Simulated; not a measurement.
Two structures of CH₇ClOSi, singlet, reached by relaxing down either side of one saddle point (PBE0-D4/def2-TZVP). Energies are electronic, without zero-point energy. Basis: def2-TZVPP and def2-QZVPP; cores frozen in the correlated methods. Extrapolation: Hartree–Fock as exp(−7.88 √X), correlation as X^−2.97. First:

```xyz
11
angstrom
Si -0.9854 -0.1297 1.2810
O 0.0105 0.1576 0.0271
C 0.4550 -0.8287 -0.8821
H -2.2399 -0.7780 0.8297
H -1.2071 1.1649 1.9503
Cl -0.1244 -1.4288 2.6227
H 1.0092 2.2917 -0.9991
H 1.3454 2.7946 -1.4384
H 1.1408 -1.5271 -0.3944
H -0.3852 -1.3914 -1.3030
H 0.9810 -0.3250 -1.6938
```

Second:

Si1  (-0.263, 0.613, 1.563)
O2  (-0.400, 0.251, -1.012)
C3  (0.303, -0.884, -1.482)
H4  (-1.042, -0.628, 1.380)
H5  (-0.918, 1.825, 1.029)
Cl6  (-0.184, 0.907, 3.622)
H7  (-0.075, 1.032, -1.467)
H8  (1.151, 0.479, 1.149)
H9  (1.376, -0.816, -1.273)
H10  (-0.100, -1.747, -0.953)
H11  (0.152, -1.033, -2.556)
(Å)

Task: Which bonds change from the first to the second?

Result: CH₅ClOSi ([CH3][O][SiH2][Cl]) + H₂ → SiH₃Cl ([SiH3][Cl]) + CH₄O ([CH3][OH]); bonds formed: Si1–H8, O2–H7; bonds broken: Si1–O2, H7–H8.

Task: Give the saddle point's structure and its height above each. (Judge from chemistry; the value comes from the calculation.)

Result: By the calculation: 229.3 kJ/mol above the first and 158.5 kJ/mol above the second (CCSD(T) at an estimated basis limit (MP2 extrapolated from triple and quadruple zeta, plus CCSD(T) − MP2 in triple zeta)).
```tsv
atom	x (Å)	y (Å)	z (Å)
Si1	-0.4919	0.6188	1.0429
O2	-0.0345	0.2686	-0.6843
C3	0.2485	-1.0027	-1.2681
H4	-1.3850	-0.5826	1.0623
H5	-1.4187	1.7401	1.3358
Cl6	0.7692	0.0740	2.6001
H7	0.6796	1.0897	-0.3801
H8	0.7018	1.7567	0.5321
H9	1.2415	-1.3438	-0.9701
H10	-0.5019	-1.7116	-0.9189
H11	0.1913	-0.9071	-2.3516
```

The T1 diagnostic stays at or below 0.012.

Labels in which every atom is bracketed show which atoms are joined, not bond orders.

For scale, one of the runs: CCSD(T)/def2-TZVPP, 244 basis functions, launched by `dft run in.yaml --threads 4 --pin off --events-out ev --progress --plain --max-ram 9574MiB`. The run took 2.6 min on 4 CPU threads of an Intel Xeon (shared host), with 4.7 GiB of host memory at its peak.
